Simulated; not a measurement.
`C[Si](O)(S)BF` + `[AlH2][SiH2][SiH3]` → `FB[SiH2][SiH3]` + `C[Si](O)([AlH2])S`  (redistribution)

Program: an electronic-structure code. Geometries: PBE0-D4/def2-TZVP. ΔE: electronic, gas phase. CCSD(T)/CBS is the MP2 limit (def2-TZVPP, def2-QZVPP) plus CCSD(T) − MP2 in def2-TZVPP, frozen cores. DFT in def2-TZVPP. One conformer a species, not always the lowest. Close contacts that the SMILES don't draw, and that count in the energies: S···Al 2.50 Å in `C[Si](O)([AlH2])S`.

`C[Si](O)(S)BF`:

Cartesian coordinates in Å:
```
C 0.015 -0.046 1.719
Si 0.063 0.241 -0.121
O 1.137 1.411 -0.559
S -1.964 0.777 -0.623
B 0.426 -1.420 -1.224
F 0.883 -1.315 -2.460
H -0.659 -0.871 1.965
H -0.331 0.844 2.249
H 1.012 -0.297 2.090
H 0.970 2.305 -0.253
H -1.717 0.904 -1.938
H 0.165 -2.533 -0.845
```

`[AlH2][SiH2][SiH3]`:

```xyz
10

Al   -0.113    1.815   -1.274
Si   -0.844   -0.348   -0.396
Si    0.677   -1.098    1.220
H    -0.565    3.162   -0.562
H     0.868    1.883   -2.521
H    -0.918   -1.392   -1.460
H    -2.185   -0.268    0.255
H     0.287   -2.417    1.785
H     2.034   -1.224    0.619
H     0.759   -0.112    2.333
```

`FB[SiH2][SiH3]`:

Z-matrix (Å, degrees):
```
Si
B 1 2.027
Si 1 2.347 2 107.7
H 1 1.490 2 110.2 3 117.4
H 1 1.489 2 112.9 3 -120.2
F 2 1.322 1 120.3 3 95.1
H 2 1.203 1 123.3 3 -82.0
H 3 1.487 1 110.0 2 -62.2
H 3 1.488 1 110.0 2 57.4
H 3 1.487 1 110.7 2 177.5
```

`C[Si](O)([AlH2])S`:

Cartesian coordinates in Å:
```
C -1.154 -0.450 -1.543
Si -0.480 0.108 0.097
O -1.283 1.502 0.473
Al 1.217 -0.945 1.423
S 1.737 0.645 -0.428
H -2.155 -0.866 -1.411
H -1.214 0.391 -2.238
H -0.517 -1.224 -1.976
H -1.240 1.778 1.390
H 1.619 -0.217 2.778
H 1.696 -2.394 0.996
H 1.773 1.672 0.438
```

```csv
species,B2PLYP energy (Eh)
`C[Si](O)(S)BF`,-929.16621
`[AlH2][SiH2][SiH3]`,-825.24537
`FB[SiH2][SiH3]`,-707.05134
`C[Si](O)([AlH2])S`,-1047.35972
```

Work out ΔE.

ΔE = (-707.05134) + (-1047.35972) − (-929.16621) − (-825.24537) = 0.00052 Eh = +1.4 kJ/mol. CCSD(T)/CBS gives +0.6 kJ/mol.

Largest T1 diagnostic among the species: 0.015.

From PBE to PBE0 (25 % exact exchange), in def2-TZVPP and without D4, ΔE moves by +5.8 kJ/mol. In def2-TZVPP, CCSD(T) changes the Hartree–Fock value by −22.3 kJ/mol (the triples alone add −4.6 kJ/mol) and MP2 changes it by −23.9 kJ/mol.

Wall-clock times of runs on species here (10 to 12 atoms): PBE0-D4/def2-TZVPP single point (4 runs), 1.7 to 5.5 s each on 2 to 4 threads, plus one NVIDIA H100 GPU for one of the runs; MP2/def2-QZVPP single point (4 runs), 3.4 to 49 s each on 2 to 4 threads, plus one NVIDIA H100 GPU for one of the runs; CCSD(T)/def2-TZVPP single point (4 runs), 4.1 s to 3.9 min each on 2 to 4 threads, plus one NVIDIA H100 GPU for one of the runs; PBE0-D4/def2-TZVP vibrational analysis (3 runs), 96 s to 3.7 min each on 2 to 4 threads. They ran on various AMD EPYC, Arm Neoverse and Intel Xeon processors (where recorded). Some hosts and some GPUs were shared, and the program was a development build.
